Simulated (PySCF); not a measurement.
# Ionisation energy along the 8-electron series

Calculated with PySCF 2.14 and a two-component X2C-1e Hamiltonian (Gaussian nucleus, no Breit or QED terms), each ion in its own even-tempered basis scaled to its charge; GMP2 freezes nothing and drops the highest virtual spinors. Values in eV. NIST values: (m) measured, (s) semi-empirical, (t) theoretical.

| ion | configuration | GHF (spin-free) | GMP2 (spin-free) | GHF (screened spin-orbit) | GMP2 (screened spin-orbit) | NIST |
| --- | --- | --- | --- | --- | --- | --- |
| Fr⁷⁹⁺ | [He] 2s2 2p4 | 23967.9 | 23969.8 | 23193.1 | 23193.7 | 23170 ± 140 (t) |
| Ac⁸¹⁺ | [He] 2s2 2p4 | 25224.5 | 25226.4 | 24365.2 | 24365.9 | 24340 ± 160 (t) |

Fill in the row of Ra⁸⁰⁺.

configuration: [He] 2s2 2p4; GHF (spin-free): 24591.5; GMP2 (spin-free): 24593.4; GHF (screened spin-orbit): 23775.3; GMP2 (screened spin-orbit): 23776.0; NIST: 23750 ± 150 (t).
